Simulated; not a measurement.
Reactions of CH$_{7}$GeNSi, SMILES `[NH2][GeH]1[CH2][SiH2]1`.

Computed with an electronic-structure code on PBE0-D4/def2-TZVP structures; ΔE is electronic, products minus reactants. CBS: MP2 limit from def2 TZ/QZ plus the TZ coupled-cluster correction, frozen cores. This one scheme is used for every species. Double bonds are as drawn, so ΔE can hold a change between cis and trans. Functionals use def2-TZVPP. B3LYP here is the variant with VWN-RPA as its local correlation; programs differ in this. For Ge outer-core shells are correlated without core-valence functions, which leaves a few kJ/mol of doubt a bond. Scalar relativity is left out up to krypton. One conformer a species, not always the lowest.

```tsv
reaction	CCSD(T)/CBS(def2) (kJ/mol)
`[NH2][GeH]1[CH2][SiH2]1` → `[SiH3]/N=[CH]\[GeH3]`	29
`[NH2][GeH]1[CH2][SiH2]1` + `B/C=N/C` → `[CH2]1[SiH2][GeH2]1` + `B/C=N/CN`	58
`[NH2][GeH]1[CH2][SiH2]1` + `C=C[Si](O)(O)[SiH3]` → `[SiH3][GeH]1[CH2][SiH2]1` + `C=C[Si](N)(O)O`	?
`[NH2][GeH]1[CH2][SiH2]1` + `[F][ZnH]` → `[F][Zn][GeH]1[CH2][SiH2]1` + NH₃	-83
`[NH2][GeH]1[CH2][SiH2]1` + SiH₄ → `[SiH3][GeH]1[CH2][SiH2]1` + NH₃	?
`[NH2][GeH]1[CH2][SiH2]1` → `C1[NH][GeH2][SiH2]1`	-1
`[NH2][GeH]1[CH2][SiH2]1` + H₂O → `[OH][GeH]1[CH2][SiH2]1` + NH₃	-16
`[NH2][GeH]1[CH2][SiH2]1` → `[CH2]1[SiH2][NH][GeH2]1`	?
`[NH2][GeH]1[CH2][SiH2]1` + H₂ → `[CH2]1[SiH2][GeH2]1` + NH₃	-28
`[NH2][GeH]1[CH2][SiH2]1` → `[GeH3][SiH]1CN1`	33
```

Fill in the missing values. (An estimate is asked.)

The program gave: `[NH2][GeH]1[CH2][SiH2]1` + `C=C[Si](O)(O)[SiH3]` → `[SiH3][GeH]1[CH2][SiH2]1` + `C=C[Si](N)(O)O`: -119.6 kJ/mol; `[NH2][GeH]1[CH2][SiH2]1` + SiH₄ → `[SiH3][GeH]1[CH2][SiH2]1` + NH₃: -41.2 kJ/mol; `[NH2][GeH]1[CH2][SiH2]1` → `[CH2]1[SiH2][NH][GeH2]1`: -149.1 kJ/mol.

Largest T1 diagnostic: 0.018, for `[F][ZnH]`.

Wall-clock times of runs on species here (2 to 14 atoms): PBE0-D4/def2-TZVPP single point (18 runs), 0.05 to 14 s each on 2 to 4 threads, plus one NVIDIA H100 GPU for 3 of the runs; PBE0-D4/def2-TZVP vibrational analysis (12 runs), 0.15 s to 6.3 min each on 2 to 4 threads, plus one NVIDIA H100 GPU for one of the runs. They ran on various AMD EPYC, Arm Neoverse and Intel Xeon processors (where recorded). Some hosts and some GPUs were shared, so the times are rough. The program was a development build.
